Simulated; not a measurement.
C3H5BrO can be A, `C=C(Br)CO`, or B, `CC1(Br)CO1`.

Program: an electronic-structure code. Geometries: PBE0-D4/def2-TZVP. ΔE: electronic, gas phase. CBS: MP2 limit from def2 TZ/QZ plus the TZ coupled-cluster correction, frozen cores. Functionals use def2-TZVPP. B3LYP here is the variant with VWN-RPA as its local correlation; programs differ in this. For Br outer-core shells are correlated without core-valence functions, which leaves a few kJ/mol of doubt a bond. Scalar relativity is left out up to krypton. One conformer a species, not always the lowest.

Task: Which isomer does CCSD(T)/CBS put lower? Give the gap. (Best estimate.)

Result: Computed: A, by 32.9 kJ/mol.

Task: Give E(B) − E(A) in kJ/mol with PBE-D4, r2SCAN-D4, PBE0-D4, BLYP-D4, MP2/def2-TZVPP, B3LYP-D4, B3LYP. (Best estimate.)

Result: the program gave: PBE-D4 16.8, r2SCAN-D4 17.6, PBE0-D4 17.5, BLYP-D4 34.6, MP2/def2-TZVPP 24.1, B3LYP-D4 33.7, B3LYP 32.9. None reverses the order clearly.

Task: Does the order hold for the free energy at 298.15 K (harmonic terms from PBE0-D4)? (Estimate.)

Result: the program gave: Yes: G(B) − G(A) = +35.2 kJ/mol, for one conformer each.

Largest T1 diagnostic: 0.010.

In def2-TZVPP, CCSD(T) changes the Hartree–Fock value by −10.4 kJ/mol (the triples alone add −0.9 kJ/mol) and MP2 changes it by −17.0 kJ/mol. At CCSD(T), def2-SVP lies −10.7 kJ/mol from the extrapolated value and def2-TZVPP −2.1 kJ/mol.

Wall times of runs on species here (10 atoms): BLYP-D4/def2-TZVPP single point (2 runs), 1.7 to 2 s each; r2SCAN-D4/def2-TZVPP single point (2 runs), 3.8 to 5 s each; CCSD(T)/def2-SVP single point (2 runs), 7 to 9.5 s each; CCSD(T)/def2-TZVPP single point (2 runs), 2.6 to 3.9 min each. They ran on 4 threads of AMD EPYC 7B13 or Arm Neoverse V2. The hosts were shared, and the program was a development build.
